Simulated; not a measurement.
Total energies of Tc(CF3)(CO)5 (TcC₆O₅F₃) from the program at PBE-D4/def2-TZVP, gas phase (1 Eh = 27.2114 eV = 2625.5 kJ/mol). The reference geometry is relaxed at PBE-D4/def2-SVP.

```xyz
15

Tc    0.427    0.081    0.083
C    -1.723   -0.316   -0.313
F    -2.027   -1.653   -0.310
F    -2.120    0.140   -1.545
F    -2.583    0.257    0.582
C     2.358    0.417    0.393
O     3.486    0.611    0.568
C    -0.122    1.060    1.731
O    -0.459    1.620    2.680
C     0.746   -0.943   -1.601
O     0.905   -1.537   -2.575
C     0.192    1.758   -0.972
O     0.038    2.726   -1.579
C     0.445   -1.620    1.127
O     0.437   -2.601    1.732
```

| state | geometry | energy (Eh) |
| --- | --- | --- |
| charge 0 singlet | reference | -984.80852 |
| charge 1 doublet | reference | -984.45209 |
| charge -1 doublet | reference | -984.84287 |
| free Tc atom (sextet) | – | -80.71926 |
| free C atom (triplet) | – | -37.79597 |
| free F atom (doublet) | – | -99.66912 |
| free O atom (triplet) | – | -75.00967 |

In the def2 sets Tc takes a core potential; there is no spin–orbit coupling.

(1) Work out the vertical ionisation energy to the doublet.

(2) Work out the vertical electron affinity, to the doublet.

(3) Give the fundamental gap IE − EA, the Mulliken electronegativity (IE + EA)/2 and the hardness (IE − EA)/2.

(4) What is the binding energy per atom against free atoms?

(1) E(charge 1 doublet) − E(charge 0 singlet) = -984.45209 − (-984.80852) = 0.35643 Eh = 9.70 eV. For comparison, −ε of the highest occupied level is 7.08 eV at this level, 2.62 eV less.

(2) E(charge 0 singlet) − E(charge -1 doublet) = -984.80852 − (-984.84287) = 0.03435 Eh = 0.93 eV. The basis lacks diffuse functions, which makes affinities too small.

(3) From the values in Eh: IE − EA = 0.35643 − 0.03435 = 0.32208 Eh = 8.76 eV; (IE + EA)/2 = 5.32 eV; (IE − EA)/2 = 4.38 eV. The HOMO–LUMO gap of the same run is 3.84 eV, 4.92 eV smaller than the fundamental gap.

(4) Atoms: 1 × (-80.71926) + 6 × (-37.79597) + 3 × (-99.66912) + 5 × (-75.00967) = -981.55079 Eh. Binding: -981.55079 − (-984.80852) = 3.25773 Eh = 88.65 eV, or 5.91 eV for each of 15 atoms (no zero-point energy, no counterpoise term).

At PBE-D4/def2-TZVP the gap within one spin of the charge 1 doublet nearly closes, so an electron or hole may be smeared out by delocalisation error. At PBE-D4/def2-TZVP the highest occupied level of the charge -1 doublet lies above zero (up to 1.43 eV). By energy differences its removal costs 0.93 eV (vertical, to the charge 0 singlet, at PBE-D4/def2-TZVP); self-interaction error and the lack of diffuse functions both raise the level.

Run times: 3 timed runs behind this (PBE-D4/def2-TZVP single point; inputs of 15 atoms) took 19 to 98 s of wall time each, on 4 threads of Intel Xeon at 2.5 GHz. Launch command: `dft run in.yaml --threads 4 --pin off --events-out ev --progress --plain --max-ram 9574MiB`. The hosts were shared with other jobs. The program was a development build.
